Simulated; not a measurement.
A set of 12 reactions (isomerisation), with CCSD(T)/CBS values in kJ/mol:

```
                                                    reaction      ΔE
                          `[SiH3]C1(S)CO1` → `[SiH3]O/C=C\S`  -163.0
                                  `O[SiH]O`• → `[O][SiH2]O`•   111.8
               `C[NH][GaH][CH2]F` → `[CH3][Ga]([NH2])[CH2]F`   -78.0
                                  `C=COC(=C)N` → `CN(C)C#CO`   147.8
                                  `CC1(C)C=N1` → `C=NC(=C)C`   -67.0
                     `CB1O[SiH]1[GeH3]` → `OB1C[SiH]1[GeH3]`   100.5
                              `C[C@@H]1O[C@H]1F` → `FCC1CO1`    37.4
                    `C[SiH]1CO[SiH2]1` → `COC1[SiH2][SiH2]1`   247.7
           `FC[SiH]1[AlH][SiH2]1` → `[F][Al]1[SiH2]C[SiH2]1`  -363.6
                   `FC1[SiH2]C[SiH2]1` → `F[SiH2]C1C[SiH2]1`  -143.0
`O[Si]1([SiH3])[SiH2][SiH2]1` → `[SiH3][SiH]1O[SiH2][SiH2]1`  -149.1
                    `[F][Ge][O][SiH3]` → `F[SiH]1[O][GeH2]1`    69.3
```

Calculated with an electronic-structure code (gas phase, PBE0-D4/def2-TZVP geometries, no zero-point term in ΔE). CCSD(T)/CBS adds triple-zeta CCSD(T) − MP2 to the extrapolated MP2 energy (def2 sets, frozen cores). DFT in def2-TZVPP. B3LYP here is the variant with VWN-RPA as its local correlation; programs differ in this. No spin–orbit coupling; open shells (•) take unrestricted orbitals. For Ga, Ge outer-core shells are correlated without core-valence functions, which leaves a few kJ/mol of doubt a bond. Scalar relativity is left out up to krypton. Each species was taken in one conformer, which may not be the lowest.

Task: Give the mean, mean absolute and largest difference (level minus CCSD(T)/CBS, kJ/mol) for: r2SCAN-D4, B3LYP-D4, ωB97M-V, B2PLYP, r2SCAN, PBE0, B3LYP, HF/def2-TZVPP, MP2/def2-TZVPP, SCS-MP2/def2-TZVPP, MP2/def2-QZVPP, SCS-MP2/def2-QZVPP, HF/CBS(def2), CCSD/CBS(def2). (Estimate.)

Result: the program gave:
```csv
level,mean,mean absolute,largest
r2SCAN-D4,2.6,8.5,19.3
B3LYP-D4,0.8,8.6,20.8
ωB97M-V,2.1,5.2,-13.8
B2PLYP,-0.4,4.7,10.0
r2SCAN,2.6,8.4,19.7
PBE0,4.1,10.2,24.9
B3LYP,0.2,8.9,19.3
HF/def2-TZVPP,-8.2,18.6,-68.9
MP2/def2-TZVPP,-0.1,8.7,24.7
SCS-MP2/def2-TZVPP,-0.9,5.9,-12.3
MP2/def2-QZVPP,0.0,9.4,29.8
SCS-MP2/def2-QZVPP,-1.0,6.9,-12.5
HF/CBS(def2),-8.6,19.6,-67.2
CCSD/CBS(def2),-1.3,2.8,-5.8
```

The largest T1 diagnostic in the set is 0.019, for `[O][SiH2]O`• (customary mark 0.045).

CCSD(T)/CBS is a level of theory with its own doubt, and the functionals carry their triple-zeta basis error, so these figures describe this set and don't rank the functionals.

Wall-clock times of runs on species here (6 to 13 atoms): PBE0-D4/def2-TZVPP single point (24 runs), 1.9 to 9.5 s each; B3LYP-D4/def2-TZVPP single point (24 runs), 2.9 to 14 s each; B97M-V/def2-TZVPP single point (10 runs), 6.5 to 27 s each; MP2/def2-QZVPP single point (24 runs), 13 to 59 s each; PBE0-D4/def2-TZVP relaxation (24 runs), 13 s to 2.4 min each; CCSD(T)/def2-TZVPP single point (24 runs), 48 s to 16 min each. They ran on 2 to 4 threads of various Arm Neoverse and Intel Xeon processors (where recorded). Some hosts were shared, so the times are rough. The program was a development build.
